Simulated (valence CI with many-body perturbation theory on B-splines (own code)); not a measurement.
A CI+MBPT run for Mt LXX

Level of theory: valence CI with perturbative core correlation (CI+MBPT): four valence electrons over a frozen Dirac-Fock core [Kr], a basis of 7 s, 7 p, 8 d, 6 f, 4 g, 1 h functions for each j, with the one-electron correlation potential Σ1 (screened to all orders), the two-electron term Σ2, the three-electron term Σ3, Breit, model QED; selected single and double excitations, second order for the rest, scaled by the run's own slope (own B-spline code, finite nucleus).

Command, and the settings that its task file holds:

```sh
python run_cv.py task.json out
```

```
atom Mt  Z=109  mass_number=277  rms_radius_fm=6.0196
core [Kr]
valence 4d4
avg = 1
basis = M
beyond = 1
breit = 1
cap = 32000
capref = 2200
cscale = 1
de = 0.0
dress = 0
eps = 2e-08
extrap = 1
h = 0.27
hh = 1
l2 = 3
lcore = 6
maxit = 60
n2 = 5
natural = 1
nlev = 190
nno = [4, 4, 5, 4, 3, 1]
nroot = 40
nsp = [3, 3, 3, 2, 1, 0]
pt2 = 1
qed = 1
rpa = 1
s1 = 1
s2 = 1
s3 = 1
screen = 1
tol = 2e-05
whole = 1
```

It took 40 s on 1 thread of Intel(R) Xeon(R) Processor @ 2.30GHz (shared host).

Log. The first blocks belong to the next ion, which gives the ionisation energy. Fields: 2J, parity (1 odd), roots, reference size, generating configurations, candidates as configurations/state functions, variational space P, stored matrix elements, Davidson steps; e2 is the range of second-order energies in hartree. The first line gives the box (bohr), its intervals, the orbitals and the steps of their self-consistent field. Window is the range of levels sought, series limit the energy at which the first omitted orbital would enter, core excitation an estimate of the first excitation out of the core, left out the lowest levels not solved, and shifts from estimates the range by which levels moved from their first estimate, all in cm⁻¹.

```
rmax 2.1 intervals 55 orbitals 59 references ['4d4', '4d3 4f', '4d2 4f2', '4d 4f3', '4d3 5s'] scf 3 t 0.8
2J=3 par=0 roots 2 ref 43 generators 2 cand 1678/4147 P 883/2170 nnz 0 it 4
2J=3 par=0 roots 2 ref 43 generators 5 cand 2355/6114 P 1188/3027 nnz 2.4e+06 it 4
   second order: generators 9 cand 2783/6921 e2 -0.00001 -0.00001
reference levels 1500, estimated 102, window 3904196 1/cm; series limit 25664828, core excitation 2440123
2J=0 par=0 roots 5 ref 34 generators 9 cand 6709/16665 P 2057/4073 nnz 2.9e+06 it 4
2J=0 par=0 roots 5 ref 34 generators 11 cand 5924/15126 P 2620/5635 nnz 4.1e+06 it 5
   second order: generators 12 cand 5361/13564 e2 -0.00002 -0.00001
2J=2 par=0 roots 4 ref 58 generators 4 cand 4538/27166 P 1227/6390 nnz 9.5e+06 it 5
2J=2 par=0 roots 4 ref 58 generators 9 cand 6957/46898 P 2158/11301 nnz 2.4e+07 it 5
   second order: generators 10 cand 6026/41987 e2 -0.00004 -0.00002
2J=8 par=0 roots 7 ref 110 generators 6 cand 4723/50349 P 801/6393 nnz 9.7e+06 it 4
2J=8 par=0 roots 7 ref 110 generators 12 cand 7429/87575 P 2261/17959 nnz 6.2e+07 it 6
   second order: generators 13 cand 5969/76009 e2 -0.00005 -0.00002
2J=4 par=0 roots 8 ref 105 generators 7 cand 7134/71937 P 887/6399 nnz 9.3e+06 it 5
2J=4 par=0 roots 8 ref 105 generators 12 cand 7402/73096 P 2404/17593 nnz 5.5e+07 it 7
   second order: generators 13 cand 5885/61902 e2 -0.00005 -0.00002
2J=6 par=0 roots 6 ref 98 generators 4 cand 4750/49317 P 771/6395 nnz 1e+07 it 5
2J=6 par=0 roots 6 ref 98 generators 9 cand 7463/86171 P 2158/17911 nnz 6.3e+07 it 5
   second order: generators 11 cand 6076/74655 e2 -0.00004 -0.00002
2J=10 par=0 roots 2 ref 81 generators 2 cand 2096/13275 P 835/6392 nnz 1.1e+07 it 4
2J=10 par=0 roots 2 ref 81 generators 6 cand 7217/77877 P 1745/13229 nnz 3.9e+07 it 5
   second order: generators 8 cand 6307/71040 e2 -0.00004 -0.00004
2J=12 par=0 roots 2 ref 68 generators 2 cand 1761/9401 P 1111/6397 nnz 1e+07 it 4
2J=12 par=0 roots 2 ref 68 generators 6 cand 6622/62397 P 1790/10470 nnz 2.4e+07 it 5
   second order: generators 8 cand 5943/58324 e2 -0.00003 -0.00003
2J=8 par=1 roots 2 ref 144 generators 5 cand 5525/63458 P 828/6394 nnz 8e+06 it 4
2J=8 par=1 roots 2 ref 144 generators 8 cand 6560/79615 P 1800/15559 nnz 4.4e+07 it 5
   second order: generators 9 cand 7128/94384 e2 -0.00012 -0.00004
2J=4 par=1 roots 2 ref 140 generators 3 cand 3928/38130 P 911/6399 nnz 7.8e+06 it 5
2J=4 par=1 roots 2 ref 140 generators 8 cand 6531/66818 P 1813/13725 nnz 3.4e+07 it 5
   second order: generators 10 cand 8654/94078 e2 -0.00008 -0.00004
2J=6 par=1 roots 2 ref 155 generators 4 cand 4793/57936 P 860/6399 nnz 7.9e+06 it 5
2J=6 par=1 roots 2 ref 155 generators 8 cand 6583/79076 P 1894/16452 nnz 4.7e+07 it 5
   second order: generators 10 cand 8574/111785 e2 -0.00010 -0.00005
2J=2 par=1 roots 1 ref 98 generators 3 cand 4610/29252 P 1166/5807 nnz 6.9e+06 it 5
2J=2 par=1 roots 1 ref 98 generators 5 cand 5431/36377 P 1455/7518 nnz 1.2e+07 it 5
   second order: generators 6 cand 6709/47385 e2 -0.00004 -0.00004
left out: unestimated 5680981, estimated 4353749, shifts from estimates -29 to 55
operators 2.5
```

The Davidson iterations converged.

The last digits are not significant, and no measured levels were compared; by estimate large intervals hold to a few tenths of a per cent, small ones and those within an open d or f shell to about a per cent. Excitations out of the core, of the other parity, are not computed and may begin above about 242 eV (a cautious bound); beyond it only levels of the ground parity were kept, without lifetimes.

```
Valence energy                            : -780.4499 hartree
Ionisation energy                         : 5162.9 eV (NIST: 5160 ± 50 eV (theoretical))
Reference configurations for the orbitals : 4d4, 4d3 4f, 4d2 4f2, 4d 4f3, 4d3 5s
Radial orbitals                           : 59
Box radius                                : 2.133 bohr
Largest variational space                 : 17959
Lowest levels                             : (4d3/2^4) J=0 0, (4d3/2^3 4d5/2) J=1 1065300, (4d3/2^3 4d5/2) J=4 1133200, (4d3/2^3 4d5/2) J=2 1155500, (4d3/2^3 4d5/2) J=3 1170400, (4d3/2^2 4d5/2^2) J=2 [a] 2173800, (4d3/2^2 4d5/2^2) J=0 [a] 2179200, (4d3/2^2 4d5/2^2) J=4 [a] 2198100, (4d3/2^2 4d5/2^2) J=3 [a] 2207000, (4d3/2^2 4d5/2^2) J=5 2226800, (4d3/2^2 4d5/2^2) J=6 2245700, (4d3/2^2 4d5/2^2) J=1 2258000, (4d3/2^2 4d5/2^2) J=3 [b] 2267400, (4d3/2^2 4d5/2^2) J=4 [b] 2277800 cm⁻¹
```

Levels are named by their leading jj configuration (3d3/2^4 stands for four electrons in 3d with j = 3/2), which in mixed levels can hold well under half, so a name can repeat and another be missing. Letters in brackets count levels of one name in rising energy.
